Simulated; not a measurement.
Reactions of `[NH2][AlH][GeH2][F]`.

Isolated molecules relaxed with PBE0-D4/def2-TZVP; ΔE leaves out vibrations. CBS: MP2 limit from def2 TZ/QZ plus the TZ coupled-cluster correction, frozen cores. This one scheme is used for every species. For Ge, Se outer-core shells are correlated without core-valence functions, which leaves a few kJ/mol of doubt a bond. Scalar relativity is left out up to krypton. Each species was taken in one conformer, which may not be the lowest.

(1) Order these by ΔE at CCSD(T)/CBS, lowest first. (Estimate.)
A. `[NH2][AlH][GeH2][F]` + `C#CNC` → `C[NH][AlH][NH2]` + `C#[C][GeH2][F]`
B. `[NH2][AlH][GeH2][F]` + `[NH2][GeH3]` → `[F][GeH2][NH][GeH3]` + `[NH2][AlH2]`
C. `[NH2][AlH][GeH2][F]` + `N=C[SiH3]` → `[F][GeH2]/[N]=C/[SiH3]` + `[NH2][AlH2]`
D. `[NH2][AlH][GeH2][F]` + `BN=C` → `C=N[BH][AlH][NH2]` + `[F][GeH3]`
E. `[NH2][AlH][GeH2][F]` + BH₃ → `[BH2][GeH2][F]` + `[NH2][AlH2]`
F. `[NH2][AlH][GeH2][F]` + H₂O → `[NH2][AlH][OH]` + `[F][GeH3]`
G. `[NH2][AlH][GeH2][F]` + `C[SeH]` → `C[Se][GeH2][F]` + `[NH2][AlH2]`
H. `[NH2][AlH][GeH2][F]` + CH₃NH₂ → `C[NH][AlH][NH2]` + `[F][GeH3]`

Largest T1 diagnostic: 0.017, for `C=N[BH][AlH][NH2]`.

## Answers

(1) A (-1.32 eV), F (-1.10 eV), H (-0.60 eV), G (-0.41 eV), B (-0.10 eV), C (+0.12 eV), E (+0.33 eV), D (+0.44 eV).

Wall times of runs on species here: PBE0-D4/def2-TZVP vibrational analysis (18 runs), 0.8 s to 3.1 min each. They ran on 2 to 4 threads of various AMD EPYC, Arm Neoverse and Intel Xeon processors (where recorded), plus one NVIDIA H100 GPU for one of the runs. Some shared hosts and GPUs; development build.
